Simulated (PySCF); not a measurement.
C5H6O2, SMILES [C@H]1(O[C@H](C)O1)C#C.

Coordinates come from a ωB97X-D3(BJ)/def2-SVP optimisation. The structure was generated by enumeration; whether it is a known compound was not checked.

Level of theory: TDDFT-PBE/def2-SVPD in PySCF 2.14.0.

Vertical excitations.  State labels are in the subgroup Cs.

### Question
Give excitation energies, oscillator strengths and character. (An estimate is asked for; the answer gives what the named calculation found.)

### Answer

| state | symmetry | energy (eV) | λ (nm) | f | main pairs |
|---|---|---|---|---|---|
| S1 | A" | 4.93 | 251 | 0.000 | HOMO→LUMO 100 % |
| S2 | A' | 5.64 | 220 | 0.003 | HOMO→LUMO+1 99 % |
| S3 | A" | 5.93 | 209 | 0.000 | HOMO−2→LUMO 99 % |
| S4 | A' | 6.08 | 204 | 0.031 | HOMO−1→LUMO 81 % |
| S5 | A' | 6.44 | 193 | 0.017 | HOMO→LUMO+2 99 % |
| S6 | A' | 6.58 | 189 | 0.003 | HOMO−3→LUMO 71 %, HOMO−2→LUMO+1 25 % |
| S7 | A" | 6.59 | 188 | 0.005 | HOMO−1→LUMO+1 98 % |
| S8 | A' | 6.75 | 184 | 0.054 | HOMO→LUMO+3 99 % |
| S9 | A' | 6.90 | 180 | 0.003 | HOMO−4→LUMO 76 %, HOMO→LUMO+4 21 % |
| S10 | A' | 6.95 | 178 | 0.040 | HOMO→LUMO+4 79 %, HOMO−4→LUMO 20 % |
| T1 | A" | 4.69 | 264 | 0 | HOMO→LUMO 100 % |
| T2 | A' | 5.03 | 247 | 0 | HOMO−1→LUMO 69 %, HOMO−3→LUMO 15 %, HOMO−2→LUMO+1 11 % |
| T3 | A" | 5.42 | 229 | 0 | HOMO−2→LUMO 86 % |
| T4 | A' | 5.45 | 227 | 0 | HOMO→LUMO+1 99 % |
Triplets are in the Tamm–Dancoff approximation, which puts them higher than full response would, so one can lie above its singlet here.
